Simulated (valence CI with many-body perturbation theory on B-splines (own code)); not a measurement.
Values are calculated unless marked as measured or tabulated.
# Pa⁵⁸⁺ in three bases

Method: valence CI with perturbative core correlation (CI+MBPT): five valence electrons over a frozen Dirac-Fock core [Ar] 3d10, a basis of 9 s, 9 p, 8 d, 6 f, 3 g, 1 h functions for each j, with the one-electron correlation potential Σ1 (screened to all orders), the two-electron term Σ2, the three-electron term Σ3, Breit, model QED; selected single and double excitations, second order for the rest, scaled by the run's own slope (own B-spline code, finite nucleus).

The last digits are not significant, and no measured levels were compared; by estimate large intervals hold to a few tenths of a per cent, small ones and those within an open d or f shell to about a per cent. Among the levels kept, up to 620 cm⁻¹ of a level comes from second order outside the variational space, and about a tenth of that is noise between levels of different J, which matters for small intervals.

The reference run has the lowest level (4s^2 4p1/2^2 4p3/2) J=3/2 and an ionisation energy of 3711.45 eV. Its largest variational space holds 20000 state functions.

Levels are named by their leading jj configuration (3d3/2^4 stands for four electrons in 3d with j = 3/2), which in mixed levels can hold well under half, so a name can repeat and another be missing. Letters in brackets count levels of one name in rising energy.

Changed runs:
A. basis 6 s, 6 p, 5 d, 3 f, 1 g
B. basis 5 s, 5 p, 4 d, 2 f

Excitation energies of the reference run in cm⁻¹, and shifts in cm⁻¹:

```tsv
Level	Reference	A	B
(4s^2 4p1/2^2 4d3/2) J=3/2	1744740	+149	+962
(4s^2 4p1/2 4p3/2^2) J=3/2	2282230	-204	-687
(4s^2 4p1/2^2 4d5/2) J=5/2	2307070	+203	+1153
(4s^2 4p1/2 4p3/2^2) J=5/2	2339840	-48	-82
(4s^2 4p1/2 4p3/2^2) J=1/2	2414970	+14	+165
(4s 4p1/2^2 4p3/2^2) J=5/2	3460160	-185	-603
(4s 4p1/2^2 4p3/2^2) J=1/2	3626520	-29	+15
(4s 4p1/2^2 4p3/2^2) J=3/2	3642330	-57	-41
(4s^2 4p1/2 4p3/2 4d3/2) J=5/2 [a]	4015200	-71	+102
(4s^2 4p1/2 4p3/2 4d3/2) J=3/2 [a]	4024230	-109	-32
(4s^2 4p1/2 4p3/2 4d3/2) J=1/2 [a]	4024740	-138	-147
(4s^2 4p1/2 4p3/2 4d3/2) J=7/2	4075910	+163	+1200
Ionisation energy (eV)	3711.45	-0.06	-0.20
```

Time and hardware: 3 timed runs behind this took 34 to 72 s of wall time each, on one thread of Arm Neoverse V1. The hosts were shared with other jobs, which can slow a run.
